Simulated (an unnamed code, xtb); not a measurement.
**Relative energy of two structures of CH3BMgSi**

Structure X: a singlet given by its coordinates. Structure Y: a singlet given by its coordinates. Both are isolated molecules in the gas phase, relaxed with B3LYP-D3(BJ)/def2-SVP.

X (Å):

```xyz
7

C     1.0423    1.1179   -0.5052
B    -0.1459    1.9369   -0.8550
Mg   -1.2857    1.2881    1.0284
Si    1.0935    0.1236    0.9921
H    -0.4255    2.6667   -1.7691
H     1.9159    1.1192   -1.1810
H     2.4250   -0.5997    1.0813
```

Close contacts (Å): C1–B2 1.48, C1–Si4 1.80, B2–Mg3 2.30, Mg3–Si4 2.65, C1–H6 1.10, B2–H5 1.20, Si4–H7 1.52.

Y (Å):

```tsv
atom	x (Å)	y (Å)	z (Å)
C	0.5870	2.0588	-0.1860
B	0.2452	0.7450	0.4436
Mg	1.1662	-1.4723	-1.0999
Si	2.1723	0.7176	0.0000
H	1.2871	2.7844	0.2607
H	0.0098	2.5414	-0.9882
H	-0.7987	0.1436	0.4829
```

Close contacts (Å): C1–B2 1.50, C1–Si4 2.08, B2–Mg3 2.85, B2–Si4 1.98, Mg3–Si4 2.65, C1–H5 1.10, C1–H6 1.10, B2–H7 1.21.

Energies in hartree; the thermal terms are from B3LYP-D3(BJ)/def2-SVP harmonic frequencies (ideal gas, rigid rotor, one conformer each, 298.15 K, 1 atm) and include the zero-point energy:

|  | X | Y |
| --- | --- | --- |
| E, CCSD(T)/def2-TZVP | −553.390619 | −553.388123 |
| zero-point energy | 0.034539 | 0.037313 |
| H(298 K) − E | 0.041050 | 0.044102 |
| G(298 K) − E | 0.005896 | 0.008096 |

Work out ΔE, ΔE₀, ΔH and ΔG for X → Y in kJ/mol (1 Eh = 2625.50 kJ/mol) and the equilibrium ratio [Y]/[X].

1. ΔE = −553.388123 − (−553.390619) = +0.002496 Eh = +6.55 kJ/mol.
2. ΔE₀ = ΔE + ΔZPE = +0.002496 + (+0.002774) Eh = +13.84 kJ/mol.
3. ΔH = ΔE + (+0.003052) Eh = +14.57 kJ/mol.
4. ΔG = ΔE + (+0.002200) Eh = +12.33 kJ/mol, so ΔS = (ΔH − ΔG)/T = +7.5 J/(mol K).
5. kT = 0.9442 mEh, so K = [Y]/[X] = exp(−ΔG/kT) = exp(−4.97) ≈ 0.0069.

Structure X is favoured at this temperature. An error of 4 kJ/mol in ΔG would change K by a factor of 5. Mirror images and further conformers aren't counted.

Other levels gave ΔE = −0.9 (B3LYP-D3(BJ)/def2-SVP); +24.7 (HF/def2-TZVP); +10.4 (MP2/def2-TZVP) kJ/mol. The correlated steps freeze 8 core orbitals; the last core shell of Mg is correlated, in a basis made for valence electrons. Programs: unnamed code.

The unnamed code was a development build.
